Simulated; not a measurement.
All-electron atom: U2+ in [Rn] 5f3 7f1 (not the ground configuration).

All-electron calculation, non-relativistic Kohn-Sham, TPSS, spin-polarised, spherical densities, point nucleus; open shells are filled with parallel spins first (spin-orbit coupling, left out, can overturn this in heavy ions); meta-GGA in the generalised Kohn-Sham scheme; relativity is left out, which matters for an element this heavy. Program: a radial shooting solver on a logarithmic mesh with Libxc functionals.

Energy parts (Ry):
part                        energy
total                  -51333.6683
kinetic                 51323.4208
electron-nucleus      -121646.9366
Hartree                 19858.0025
exchange-correlation     -868.1550

Orbitals (lengths in bohr, moments of r in powers of bohr):
orbital  occ.  eigenvalue (Ry)      <r>   <1/r>       <r^4>      <r^2>
1s up       1        -7388.369  0.01643   91.46   3.275e-07  0.0003607
1s down     1        -7388.369  0.01643   91.46   3.275e-07  0.0003607
2s up       1        -1282.016  0.06878   21.68  0.00005129   0.005541
2s down     1        -1282.015  0.06878   21.68  0.00005129   0.005540
2p up       3        -1240.000  0.05801   21.73  0.00003181   0.004070
2p down     3        -1240.000  0.05801   21.73  0.00003181   0.004070
3s up       1        -323.9598   0.1712   8.539    0.001650    0.03339
3s down     1        -323.9315   0.1712   8.539    0.001650    0.03339
3p up       3        -303.4760   0.1624   8.500    0.001433    0.03047
3p down     3        -303.4502   0.1624   8.500    0.001433    0.03047
3d up       5        -265.3492   0.1408   8.449   0.0009158    0.02307
3d down     5        -265.3305   0.1408   8.449   0.0009157    0.02307
4s up       1        -82.72311   0.3654   3.865     0.03194     0.1501
4s down     1        -82.71608   0.3654   3.865     0.03194     0.1501
4p up       3        -73.26585   0.3650   3.787     0.03293     0.1508
4p down     3        -73.25730   0.3650   3.787     0.03292     0.1508
4d up       5        -55.69086   0.3615   3.634     0.03440     0.1500
4d down     5        -55.67804   0.3614   3.634     0.03438     0.1499
4f up       7        -31.41100   0.3487   3.396     0.03561     0.1420
4f down     7        -31.38692   0.3487   3.396     0.03554     0.1419
5s up       1        -19.15910   0.7575   1.783      0.5719     0.6399
5s down     1        -19.05754   0.7562   1.787      0.5682     0.6377
5p up       3        -15.52119   0.7902   1.694      0.6960     0.6994
5p down     3        -15.40739   0.7887   1.698      0.6913     0.6969
5d up       5         -9.18400   0.8801   1.495       1.158     0.8779
5d down     5         -9.04612   0.8783   1.499       1.153     0.8750
5f up       3         -2.12717    1.275   1.028       7.169      1.941
5f down     0         -1.97857    1.293   1.019       7.883      2.010
6s up       1         -4.04581    1.670  0.7705       13.58      3.101
6s down     1         -3.94210    1.684  0.7619       14.09      3.156
6p up       3         -3.00779    1.851  0.6902       21.10      3.825
6p down     3         -2.92148    1.871  0.6809       22.08      3.907
7f up       1         -0.32360    9.972  0.1363       17440      112.7

The highest occupied level is 7f up at -4.403 eV. The configuration is held as typed, so some empty levels lie below it. Spin moment in Bohr magnetons: 4. The spin density at the nucleus is -0.256 e/bohr^3 (1s 0.002, 2s -0.093, 3s -0.601, 4s 0.382, 5s -2.480, 6s 2.535). The density falls to 0.001 e/bohr^3 at r = 3.81 bohr.

Time and hardware: the run behind this needed 0.41 s of wall time on one thread (processor not recorded).
